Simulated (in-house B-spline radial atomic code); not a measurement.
The outermost shell (largest non-relativistic mean radius) with and without relativity; Dirac values are averaged over j. Computed with a B-spline radial code for spherical atoms: non-relativistic Hartree-Fock and Dirac-Hartree-Fock, averages of the configuration (point nuclei without relativity, finite nuclei with it).

```tsv
ion	configuration	outermost shell	radius non-relativistic (bohr)	radius Dirac (bohr)	radius change (%)	level non-relativistic (eV)	level Dirac (eV)	spin-orbit splitting (eV)
N4+	[He] 2s1	2s	1.0525	1.0517	-0.074735	-97.712	-97.777	-
F4+	[He] 2s2 2p1	2s	0.8429	0.84184	-0.12597	-127.036	-127.19	-
Fe4+	[Ar] 3d4	3d	0.91146	0.91449	0.33186	-75.156	-74.763	0.18885
Ga4+	[Ar] 3d9	3d	0.7348	0.73736	0.34848	-90.144	-89.554	0.54819
Eu4+	[Xe] 4f5	5p	1.5375	1.5051	-2.1067	-71.456	-72.811	4.8876
Tm4+	[Xe] 4f11	?	?	?	?	?	?	?
U4+	[Rn] 5f2	?	?	?	?	?	?	?
Pu4+	[Rn] 5f4	6p	1.7464	1.6568	-5.1298	-64.112	-67.832	12.378
Cm4+	[Rn] 5f6	?	?	?	?	?	?	?
No4+	[Rn] 5f12	6p	1.5681	1.4502	-7.5185	-71.535	-78.809	20.754
```

(1) Fill in the row of Tm4+.

(2) Fill in the row of U4+.

(3) Fill in the row of Cm4+.

(4) Which member changes most?

## Answers

(1) outermost shell: 5p; radius non-relativistic (bohr): 1.4125; radius Dirac (bohr): 1.3697; radius change (%): -3.0322; level non-relativistic (eV): -77.686; level Dirac (eV): -80.051; spin-orbit splitting (eV): 7.1703.

(2) outermost shell: 6p; radius non-relativistic (bohr): 1.8063; radius Dirac (bohr): 1.7257; radius change (%): -4.4631; level non-relativistic (eV): -61.837; level Dirac (eV): -64.694; spin-orbit splitting (eV): 10.684.

(3) outermost shell: 6p; radius non-relativistic (bohr): 1.6942; radius Dirac (bohr): 1.5968; radius change (%): -5.7486; level non-relativistic (eV): -66.177; level Dirac (eV): -70.741; spin-orbit splitting (eV): 14.204.

(4) Nobelium (No4+): its 6p shell contracts by 7.5 %.

Time and hardware: 20 timed runs behind this needed 0.02 to 2 s of wall time each (median 0.27 s), on one thread (processor not recorded).
